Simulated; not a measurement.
Program: an electronic-structure code.

The input (input.yaml):

```yaml
crystal:
  periodic: [false, false, false]
  atoms:
    - { symbol: "N", position_ang: [-1.098914, -1.58684, -0.414655] }
    - { symbol: C, position_ang: [-0.314905, -0.668741, -0.062853] }
    - { symbol: O, position_ang: [0.770821, -0.742513, 0.776597] }
    - { symbol: Si, position_ang: [0.582337, 0.92026, 0.19895] }
    - { symbol: H, position_ang: [-1.813125, -1.217332, -1.050865] }
    - { symbol: H, position_ang: [0.20188, 1.902276, 1.249263] }
    - { symbol: H, position_ang: [1.671907, 1.39289, -0.696437] }
basis:
  gaussian: { orbitals: cc-pVDZ }
hamiltonian:
  xc: b3lyp
neb:
  order_check: false
  images: 2
  f_tol: 0.03
  max_iterations: 8
  climbing: false
  final_atoms:
    - { symbol: "N", position_ang: [-1.42058711, -1.02780429, -0.8064125] }
    - { symbol: C, position_ang: [-0.47902446, -0.4039892, -0.2570192] }
    - { symbol: O, position_ang: [0.54816268, -0.76429862, 0.61451838] }
    - { symbol: Si, position_ang: [0.62551852, 0.96086839, 0.22110738] }
    - { symbol: H, position_ang: [-1.39779619, -2.02178343, -0.52398031] }
    - { symbol: H, position_ang: [0.32704006, 1.88347397, 1.34761555] }
    - { symbol: H, position_ang: [1.79668751, 1.37353318, -0.59582929] }
  initial_path: idpp
  optimiser: quickmin
```

Launched with:

```bash
$ dft run input.yaml --threads 1 --pin off --max-ram 2048MiB --backend cpu --events-out ev --progress --plain --runs-dir out
```

Task: Does this input run?

Result: The program refused the input.

```
Error: YAML parse error: error: line 30 column 14: unknown variant `quickmin`, expected one of quadratic_models, fire, lbfgs
  --> <input>:30:14
   |
28 |     - { symbol: H, position_ang: [1.79668751, 1.37353318, -0.59582929] }
29 |   initial_path: idpp
30 |   optimiser: quickmin
   |              ^ unknown variant `quickmin`, expected one of quadratic_models, fire, lbfgs
```

Run time: the B3LYP/cc-pVDZ path search behind this (7 atoms in its input) lasted 0.02 s of wall time on one thread of Arm Neoverse V2. The host was shared with other jobs. The program was a development build.
